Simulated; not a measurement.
The numbers below are computed, except where a source is named.
Isoelectronic series with 81 electrons, each ion in its NIST ground configuration. Code: a radial shooting solver on a logarithmic mesh with Libxc functionals. Model: scalar-relativistic Kohn-Sham, PBE, spin-polarised, spherical densities, finite nucleus; open shells are filled with parallel spins first (spin-orbit coupling, left out, can overturn this in heavy ions); Fermi nuclear charge, rms radius of each element as measured or else 0.836 A^(1/3) + 0.57 fm. Total energies (hartree) and mean radii <r> (bohr):

Tl: configuration [Hg] 6p1; E (hartree) -20240.6987; 6p up 3.813; 6s down 2.469
Pb+: configuration [Hg] 6p1; E (hartree) -20875.8248; 6p up 3.004; 6s down 2.239
Bi2+: configuration [Hg] 6p1; E (hartree) -21523.4262; 6p up 2.616; 6s down 2.063
Po3+: configuration [Hg] 6p1; E (hartree) -22183.5500; 6p up 2.361; 6s down 1.923
At4+: configuration [Hg] 6p1; E (hartree) -22856.4941; 6p up 2.172; 6s down 1.808
Rn5+: configuration [Hg] 6p1; E (hartree) -23541.8306; 6p up 2.023; 6s down 1.709
Fr6+: configuration [Hg] 6p1; E (hartree) -24240.4533; 6p up 1.900; 6s down 1.624
Ra7+: configuration [Hg] 6p1; E (hartree) -24952.1051; 6p up 1.796; 6s down 1.549
Ac8+: configuration [Hg] 6p1; E (hartree) -25677.2494; 6p up 1.706; 6s down 1.482
Th9+: configuration [Hg] 6p1; E (hartree) -26415.2386; 6p up 1.627; 6s down 1.422
Pa10+: configuration [Hg] 6p1; E (hartree) -27167.5315; 6p up 1.557; 6s down 1.367
U11+: configuration [Hg] 6p1; E (hartree) -27932.5908; 6p up 1.494; 6s down 1.317
Np12+: configuration [Hg] 6p1; E (hartree) -28712.7753; 6p up 1.437; 6s down 1.271

Time and hardware: 13 timed runs behind this took 0.45 to 0.55 s of wall time each (median 0.46 s), on one thread (processor not recorded).
